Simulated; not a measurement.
Harmonic frequencies (cm⁻¹) at PBE0-D4/def2-TZVP from the program: 91, 121, 132, 221, 264, 314, 339, 386, 396, 432, 479, 538, 618, 704, 733, 882, 913, 1578, 1967, 1994, 2155, 2220, 3605, 3706.

Each molecule was computed in one conformer, which needn't be the lowest.

Which molecule is it?
A. `[BH2][SnH2][C]#C`
B. `[BH2][GeH]([F])[GaH2]`
C. `N=[C]1[AlH][CH]1F`
D. `N[SiH]([GaH2])[TeH]`

D.

Wall-clock times of runs on species here: PBE0-D4/def2-TZVP vibrational analysis (4 runs), 43 s to 2.7 min each. They ran on 2 to 4 threads of various AMD EPYC, Arm Neoverse and Intel Xeon processors. Shared hosts; development build.
